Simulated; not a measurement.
Values are calculated unless marked as measured or tabulated.
Coulomb parameter of the 5f shell of the neptunium ion Np3+ in the model configuration [Rn] 5f3 7s1, as a second difference U = [E(n + 1) + E(n - 1) - 2 E(n)] / (1)^2 with all orbitals relaxed. "Bare": the charge of the atom changes with n. "Screened": the 7s shell takes up the change at fixed total charge, which measures U(5f,5f) + U(7s,7s) - 2 U(5f,7s). Level of theory: scalar-relativistic Kohn-Sham, PBE, spin-unpolarised, spherical densities, finite nucleus; Fermi nuclear charge, rms radius 5.7436 fm (a radial shooting solver on a logarithmic mesh with Libxc functionals).

case	configuration	E - E(n) (eV)
start	[Rn] 5f3 7s1	0.000
bare +1	[Rn] 5f4 7s1	-25.779
bare -1	[Rn] 5f2 7s1	40.113
screened +1	[Rn] 5f4	-6.728
screened -1	[Rn] 5f2 7s2	10.709

U(bare) = 14.334 eV, U(screened by 7s) = 3.981 eV, against the Slater integral F0(5f,5f) = 19.238 eV with frozen orbitals.

Cost: 5 timed runs behind this took 0.23 to 0.24 s of wall time each (median 0.23 s), on one thread (processor not recorded).
